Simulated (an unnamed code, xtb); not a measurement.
HN3Si: which of two structures lies lower

Structure a is a triplet given by its coordinates and structure b is a singlet given by its coordinates. Both are isolated molecules in the gas phase, relaxed with B3LYP-D3(BJ)/def2-SVP.

a (Å):

```xyz
5

N    -0.0042   -0.9788   -1.5399
N     0.7149   -0.2122   -1.0815
N     3.0095    0.3966    0.2424
Si    1.7812    1.1378   -0.6095
H     3.5371    0.7055    1.0584
```

Close contacts (Å): N1–N2 1.15, N2–Si4 1.78, N3–Si4 1.67, N3–H5 1.02.

b (Å):

```xyz
5

N    -0.5793    0.5478    0.0388
N     0.4428    1.2644    0.2706
N    -0.1493   -0.6140   -0.6203
Si    1.1845    0.5034   -1.2194
H    -0.9029   -1.0976   -1.1199
```

Close contacts (Å): N1–N2 1.27, N1–N3 1.40, N2–Si4 1.83, N3–Si4 1.84, N3–H5 1.03.

Which of the two would you expect CCSD(T)/def2-TZVPP electronic energies to favour?

Too close to call at this level: CCSD(T)/def2-TZVPP gives E(b) − E(a) = −0.24 kcal/mol.

How the difference moves with the method:

```json
{"level": "B3LYP-D3(BJ)/def2-SVP", "geometry": "B3LYP-D3(BJ)/def2-SVP", "E(b) − E(a) (kcal/mol)": "+7.90", "departure from the last row (kcal/mol)": "+8.15", "job, with rough time for the two": "optimisation, 81 s"}
{"level": "HF/def2-TZVPP", "geometry": "B3LYP-D3(BJ)/def2-SVP", "E(b) − E(a) (kcal/mol)": "+28.85", "departure from the last row (kcal/mol)": "+29.10", "job, with rough time for the two": "part of the CCSD(T) run"}
{"level": "MP2/def2-TZVPP", "geometry": "B3LYP-D3(BJ)/def2-SVP", "E(b) − E(a) (kcal/mol)": "−16.16", "departure from the last row (kcal/mol)": "−15.92", "job, with rough time for the two": "part of the CCSD(T) run"}
{"level": "CCSD(T)/def2-TZVPP", "geometry": "B3LYP-D3(BJ)/def2-SVP", "E(b) − E(a) (kcal/mol)": "−0.24", "departure from the last row (kcal/mol)": "", "job, with rough time for the two": "single point, 3.8 min"}
```

The largest departure from CCSD(T)/def2-TZVPP is that of HF/def2-TZVPP, 29.10 kcal/mol. Levels run at GFN2-xTB geometries aren't shown. The triplet state of a needn't be its ground state.

With harmonic frequencies from B3LYP-D3(BJ)/def2-SVP (ideal gas, rigid rotor, one conformer each, 298.15 K, 1 atm): on the last row, ΔE + ΔZPE = +1.98, ΔH = +1.07, ΔG = +3.75 kcal/mol.

The T1 diagnostic of structures a and b is large, so the coupled-cluster value is less sure. Open shells are spin-unrestricted. The correlated steps freeze 8 core orbitals. ΔG holds the spin degeneracy. Codes used: unnamed code; the last row on 1 thread of Arm Neoverse V1 on a shared host.

Run times: 10 timed runs behind this (inputs of 5 atoms), on one thread of Arm Neoverse V1. The machines were shared, so the times are rough. The unnamed code was a development build.
